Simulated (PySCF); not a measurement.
All values below come from PySCF with PBE-D3(BJ)/def2-TZVP // PBE0-D3(BJ)/def2-TZVP. Isolated molecules, 0 K electronic values unless said otherwise. One relaxed conformer stands for a flexible species; it need not be the lowest. Excitations are Tamm–Dancoff values on a coarser integration grid. The basis has no diffuse functions, so Rydberg states are missing or too high.

Reference species (SMILES): `BBC#N` (neutral, multiplicity 1).

The HOMO–LUMO gap is 3.75 eV and the S1–T1 gap (TDA) comes out as 0.54 eV.

Changed species: `B=NB=C`.

### Question
Give the shifts of the HOMO–LUMO gap and S1–T1 gap (TDA).

### Answer
the HOMO–LUMO gap falls by 1.29 eV, to 2.46 eV; the S1–T1 gap (TDA) falls by 0.30 eV, to 0.24 eV.
